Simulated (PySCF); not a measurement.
Order these species by their calculated properties.

Each SMILES stands for a single optimised conformer of the isolated species, non-relativistic unless stated; the electronic structure was computed with PySCF and density fitting.

The conformers computed, where there is a choice (atom-mapped SMILES and torsion angles):
- `[H]/[N:6]=[CH:5]\[C:2]([CH3:1])([CH3:3])[CH3:4]`: C1–C2–C5–N6 0°
- `[O:1]=[C:2]([OH:3])[C:4]#[C:5][C:6]([Cl:7])([Cl:8])[Cl:9]`: H–O3–C2–O1 0°
- `[CH2:1]=[CH:2][CH2:3][SiH2:4][O:5][SiH2:6][SiH3:7]`: C1–C2–C3–Si4 -104°, C2–C3–Si4–O5 57°, C3–Si4–O5–Si6 5°, Si4–O5–Si6–Si7 53°
- `[CH3:1][CH2:2][CH2:3][N:4]1[CH2:5][CH2:6]1`: C1–C2–C3–N4 178°, C2–C3–N4–C5 86°
- `[CH2:1]=[CH:2][CH2:3][CH2:4][CH2:5][NH2:6]`: C1–C2–C3–C4 -122°, C2–C3–C4–C5 175°, C3–C4–C5–N6 65°, H–N6–C5–C4 -63°, H–N6–C5–C4 56°
- `[CH2:1]=[N:2][C@H:3]([CH3:4])[CH2:5][CH3:6]`: C1–N2–C3–C4 -121°, N2–C3–C5–C6 -69°
- `[CH2:1]=[CH:2][CH2:3]/[CH:4]=[CH:5]/[O:6][CH:7]([F:8])[F:9]`: C1–C2–C3–C4 -117°, C2–C3–C4–C5 -113°, C4–C5–O6–C7 -13°, C5–O6–C7–F8 -166°
- `[NH2:1][CH2:2][CH:3]1[CH2:4][NH2+:5][CH2:6]1`: N1–C2–C3–C4 -46°, H–N1–C2–C3 120°, H–N1–C2–C3 -120°
- `[CH3:1]/[CH:2]=[CH:3]/[CH2:4][NH:5][CH3:6]`: C2–C3–C4–N5 112°, C3–C4–N5–C6 68°

The conformers of `C=C[C@@]1(F)CC[C@@H](F)O1` and `C[C@@H]1CCC(F)=C(F)O1` aren't listed.

Task: Rank by electronic spatial extent ⟨r²⟩ about the centre of nuclear charge, highest first (PBE0/def2-SVPD at GFN2-xTB geometries).
A. `NCC1C[NH2+]C1`
B. `C(=C\CC=C)/OC(F)F`
C. `[H]/N=C\C(C)(C)C`
D. `C=N[C@H](C)CC`
E. `O=C(O)C#CC(Cl)(Cl)Cl`
F. `C=CCCCN`
G. `CCCN1CC1`
H. `C=CC[SiH2]O[SiH2][SiH3]`

Result: E (2339 bohr²), B (1845 bohr²), H (1662 bohr²), F (902 bohr²), G (792 bohr²), D (689 bohr²), C (624 bohr²), A (524 bohr²).

Task: Rank by HOMO energy, highest first (PBE0/def2-SVPD at GFN2-xTB geometries).
A. `C=CC[SiH2]O[SiH2][SiH3]`
B. `C=CCCCN`
C. `NCC1C[NH2+]C1`
D. `O=C(O)C#CC(Cl)(Cl)Cl`
E. `C/C=C/CNC`
F. `CCCN1CC1`

Result: E (-6.23 eV), F (-6.70 eV), B (-6.80 eV), A (-7.18 eV), D (-8.80 eV), C (-12.46 eV).

Task: Give the two extremes of that set in hartree.

Result: `NCC1C[NH2+]C1`: -0.458 Eh; `C/C=C/CNC`: -0.229 Eh.

Task: Rank by HOMO–LUMO gap, lowest first (PBE0/def2-SVPD at GFN2-xTB geometries).
A. `NCC1C[NH2+]C1`
B. `C=C[C@@]1(F)CC[C@@H](F)O1`
C. `C=CCCCN`
D. `C=CC[SiH2]O[SiH2][SiH3]`
E. `CCCN1CC1`
F. `C[C@@H]1CCC(F)=C(F)O1`

Result: D (6.64 eV), F (6.95 eV), C (7.16 eV), E (7.57 eV), B (7.89 eV), A (8.76 eV).

Task: Give the two extremes of that set in kcal/mol.

Result: `C=CC[SiH2]O[SiH2][SiH3]`: 153 kcal/mol; `NCC1C[NH2+]C1`: 202 kcal/mol.

Task: Rank by static isotropic polarisability, highest first (PBE0/def2-SVPD at GFN2-xTB geometries).
A. `C=CCCCN`
B. `O=C(O)C#CC(Cl)(Cl)Cl`
C. `NCC1C[NH2+]C1`
D. `C=CC[SiH2]O[SiH2][SiH3]`
E. `C=N[C@H](C)CC`
F. `C=CC/C=C/OC(F)F`

Result: D (119.1 au), B (100.9 au), F (81.1 au), A (72.2 au), E (70.6 au), C (56.6 au).

Task: By how much do the two ends of that ranking differ?

Result: By 62.5 au, between `C=CC[SiH2]O[SiH2][SiH3]` and `NCC1C[NH2+]C1`.

Task: Rank by lowest singlet excitation, highest first (TDDFT PBE0/def2-SVPD at GFN2-xTB geometries).
A. `C[C@@H]1CCC(F)=C(F)O1`
B. `C=CCCCN`
C. `C=N[C@H](C)CC`
D. `O=C(O)C#CC(Cl)(Cl)Cl`
E. `NCC1C[NH2+]C1`
F. `C/C=C/CNC`

Result: E (7.49 eV), B (6.22 eV), A (5.92 eV), F (5.45 eV), C (4.93 eV), D (4.58 eV).

Task: Rank by dipole moment, lowest first (PBE0/def2-SVPD at GFN2-xTB geometries).
A. `C=CC[SiH2]O[SiH2][SiH3]`
B. `C=N[C@H](C)CC`
C. `C=CC/C=C/OC(F)F`
D. `C=CCCCN`
E. `O=C(O)C#CC(Cl)(Cl)Cl`
F. `[H]/N=C\C(C)(C)C`

Result: A (0.70 D), D (0.99 D), B (1.30 D), E (1.84 D), F (2.59 D), C (2.81 D).

Timing: 11 timed runs behind this (TDDFT PBE0/def2-SVPD; inputs of 10 to 19 atoms) took 26 s to 2.5 min of wall time each (median 42 s), on one thread of various Arm Neoverse and Intel Xeon processors (where recorded). Some hosts were shared, so the times are rough.
